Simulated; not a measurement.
Tuning the range parameter of LC-ωPBE so that −HOMO meets the ionisation energy; basis def2-SVP. System: In10P10. The state is a singlet with charge 0. Geometry: PBE-D4/def2-SVP. The ionised state is a doublet.

Geometry of the singlet:

```xyz
20

P     1.772   -3.345    1.222
P     4.331   -0.667   -1.866
P    -0.160   -1.775   -2.848
P     1.933    2.273   -2.730
P    -0.288   -0.545    4.589
P    -2.222   -1.726    0.565
P    -2.911    2.062    2.879
P     0.879    0.644    0.778
P    -1.807   -0.260   -2.744
P    -3.151   -0.523   -0.993
In    3.395   -2.151   -0.183
In    1.073   -1.347    2.721
In    0.176   -1.783   -0.301
In    2.999    1.280   -0.565
In    1.954   -0.275   -3.046
In   -0.254    1.798   -1.402
In    0.064    2.303    3.446
In   -2.092   -0.292    2.795
In   -2.727    1.939    0.406
In   -2.964    2.389   -2.724
```

In the def2 sets In takes a core potential; there is no spin–orbit coupling. Single mean-field runs in def2-SVP are fitted with def2-universal-jkfit. The restricted singlet is unstable towards broken spin symmetry in Hartree–Fock (as tested in another run); at LC-ωPBE (ω = 0.10 bohr⁻¹)/def2-SVP, LC-ωPBE (ω = 0.15 bohr⁻¹)/def2-SVP, LC-ωPBE (ω = 0.20 bohr⁻¹)/def2-SVP, LC-ωPBE (ω = 0.30 bohr⁻¹)/def2-SVP this wasn't settled.

```json
{"ω (1/bohr)": "0.1", "HOMO (eV)": "-5.99", "LUMO (eV)": "-2.90", "vertical IE (eV)": "6.29", "HOMO + IE (eV)": "0.30"}
{"ω (1/bohr)": "0.2", "HOMO (eV)": "-6.56", "LUMO (eV)": "-2.48", "vertical IE (eV)": "6.36", "HOMO + IE (eV)": "-0.20"}
{"ω (1/bohr)": "0.3", "HOMO (eV)": "-6.84", "LUMO (eV)": "-2.33", "vertical IE (eV)": "6.39", "HOMO + IE (eV)": "-0.45"}
```

Problem. Estimate the row for 0.15 bohr⁻¹.

Solution. 
```
ω (1/bohr)  HOMO (eV)  LUMO (eV)  vertical IE (eV)  HOMO + IE (eV)
      0.15      -6.37      -2.63              6.33           -0.04
```

Problem. Where does the tuning condition hold?

Solution. Near ω = 0.14 bohr⁻¹, by linear interpolation.

Run times: 8 timed runs behind this (inputs of 20 atoms) took 4.7 to 18 s of wall time each (median 11 s), on one NVIDIA H100 GPU, with 2 threads of AMD EPYC 7R13. Launch command: `dft run in.yaml --threads 2 --pin off --events-out ev --progress --plain --max-ram 31744MiB --backend cuda --devices 0, --max-vram 18GiB`. The hosts and some GPUs were shared with other jobs. The program was a development build.
